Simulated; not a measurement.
The numbers below are computed, except where a source is named.
Rn II, 85 electrons, occupied as [Xe] 4f14 5d10 6s1.5 6p5.5 (fractional occupations, a model configuration).

Level of theory: scalar-relativistic Kohn-Sham, PBEsol, spin-polarised, spherical densities, point nucleus; open shells are filled with parallel spins first (spin-orbit coupling, left out, can overturn this in heavy ions) (a radial shooting solver on a logarithmic mesh with Libxc functionals).

Energy parts (eV):
part                       energy
total                  -640823.84
kinetic                 735416.27
electron-nucleus      -1607707.46
Hartree                 242710.97
exchange-correlation    -11243.62

Orbitals (lengths in bohr, moments of r in powers of bohr; r(90%) holds 90 % of the orbital's charge):
orbital  occ.  eigenvalue (eV)  r(90%)
1s up       1        -98630.31  0.0277
1s down     1        -98630.27  0.0277
2s up       1        -17968.80  0.0985
2s down     1        -17968.78  0.0985
2p up       3        -15233.29  0.0948
2p down     3        -15233.27  0.0948
3s up       1        -4414.470   0.239
3s down     1        -4414.448   0.239
3p up       3        -3641.376   0.248
3p down     3        -3641.354   0.248
3d up       5        -2902.166   0.233
3d down     5        -2902.145   0.233
4s up       1        -1059.904   0.510
4s down     1        -1059.871   0.510
4p up       3        -806.8859   0.552
4p down     3        -806.8489   0.552
4d up       5        -529.4821   0.592
4d down     5        -529.4403   0.592
4f up       7        -227.0581   0.639
4f down     7        -227.0134   0.639
5s up       1        -211.9682    1.09
5s down     1        -211.8835    1.09
5p up       3        -138.0411    1.25
5p down     3        -137.9400    1.25
5d up       5         -56.5145    1.59
5d down     5         -56.2982    1.58
6s up       1         -31.6679    2.62
6s down   0.5         -31.0060    2.63
6p up       3         -16.6219    3.38
6p down   2.5         -16.0193    3.42

The highest occupied level is 6p down at -16.019 eV. Spin moment in Bohr magnetons: 1. Summed over all electrons, <r^2> = 65.36 bohr^2, which gives a Langevin (diamagnetic) susceptibility term of -51.8 x 10^-6 cm^3/mol. The density falls to 0.001 e/bohr^3 at r = 4.27 bohr.

Time and hardware: the run behind this took 0.36 s on one thread (processor not recorded).
